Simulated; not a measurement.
Basis-set extrapolation for C$_{2}$H$_{3}$BFN (`F/C=C1/BN1`) (PBE0-D4/def2-TZVP geometry, frozen core). Multiplicity 1, RHF reference.

```json
{"": "HF", "def2-TZVPP": "-256.086606", "def2-QZVPP": "-256.098271"}
{"": "MP2 correlation", "def2-TZVPP": "-0.853370", "def2-QZVPP": "-0.918467"}
{"": "CCSD(T) correlation", "def2-TZVPP": "-0.911532", "def2-QZVPP": "not run"}
```

Energies in hartree. Use E(X) = E(∞) + A·exp(−7.88·√X) for Hartree–Fock and E(X) = E(∞) + B·X^(−2.97) for correlation, with X = 3 and 4, and add CCSD(T) minus MP2 of the smaller set to the MP2 limit.

**Question.** What is the CCSD(T) energy at the basis-set limit?

**Answer.** HF limit: -256.098271 + (-0.011665) × 0.13774 = -256.09988. MP2 limit: -0.918467 + (-0.065097) × 0.74074 = -0.96669. Higher-order term: -0.911532 − (-0.853370) = -0.05816. Total: -257.12473 hartree, 332.4 kJ/mol below CCSD(T)/def2-TZVPP.

Wall-clock times of runs on this molecule (8 atoms): PBE0-D4/def2-TZVPP single point, 2.2 s; PBE0-D4/def2-TZVP vibrational analysis, 95 s. They ran on 2 threads of Intel Xeon Platinum 8488C. The hosts were shared, and the program was a development build.
